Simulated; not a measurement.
Reactions of C$_{2}$H$_{4}$FNSi, SMILES `C[SiH](F)C#N`.

Isolated molecules relaxed with PBE0-D4/def2-TZVP; ΔE leaves out vibrations. CCSD(T)/CBS is the MP2 limit (def2-TZVPP, def2-QZVPP) plus CCSD(T) − MP2 in def2-TZVPP, frozen cores. This one scheme is used for every species. DFT in def2-TZVPP. B3LYP here is the variant with VWN-RPA as its local correlation; programs differ in this. def2 core potentials past Kr. For Ge, Sn outer-core shells are correlated without core-valence functions, which leaves a few kJ/mol of doubt a bond. Scalar relativity is left out up to krypton. One conformer a species, not always the lowest.

```
                                                                 reaction  CCSD(T)/CBS(def2) (eV)
                                 `C[SiH](F)C#N` + H₂ → `C[SiH2]C#N` + H–F                       ?
                                         `C[SiH](F)C#N` → `FC1=C[SiH2]N1`                    2.94
                              `C[SiH](F)C#N` + H₂S → `C[SiH](S)C#N` + H–F                    0.77
            `C[SiH](F)C#N` + `N[SiH](O)O` → `C[SiH](F)N[SiH](O)O` + `C#N`                   -0.41
`C[SiH](F)C#N` + `N#C[SiH](C#N)C#N` → `N#C[Si](C#N)(C#N)C#N` + `C[SiH2]F`                       ?
 `C[SiH](F)C#N` + `CC(C)[O][Sn][SH]` → `C[SiH](S)C#N` + `CC(C)[O][Sn][F]`                       ?
                          `C[SiH](F)C#N` + CH₃NH₂ → `CN[SiH](C)F` + `C#N`                   -0.32
                        `C[SiH](F)C#N` + GeH₄ → `C[SiH]([GeH3])C#N` + H–F                    1.21
             `C[SiH](F)C#N` + `[OH][AlH2]` → `C[SiH](F)[O][AlH2]` + `C#N`                   -1.00
                                          `C[SiH](F)C#N` → `C[SiH]1N=C1F`                    3.30
```

(1) Fill in the missing values. (Estimate.)

Largest T1 diagnostic: 0.016, for `CC(C)[O][Sn][F]`.

## Answers

(1) The program gave: `C[SiH](F)C#N` + H₂ → `C[SiH2]C#N` + H–F: +1.18 eV; `C[SiH](F)C#N` + `N#C[SiH](C#N)C#N` → `N#C[Si](C#N)(C#N)C#N` + `C[SiH2]F`: +0.41 eV; `C[SiH](F)C#N` + `CC(C)[O][Sn][SH]` → `C[SiH](S)C#N` + `CC(C)[O][Sn][F]`: +0.64 eV.

Wall-clock times of runs on species here (2 to 15 atoms): PBE0-D4/def2-TZVPP single point (22 runs), 0.05 to 8 s each on 2 to 4 threads, plus one NVIDIA H100 GPU for 4 of the runs; PBE0-D4/def2-TZVP vibrational analysis (17 runs), 0.15 s to 5.5 min each on 2 to 4 threads, plus one NVIDIA H100 GPU for one of the runs. They ran on various AMD EPYC and Arm Neoverse processors (where recorded). Some hosts and some GPUs were shared, and the program was a development build.
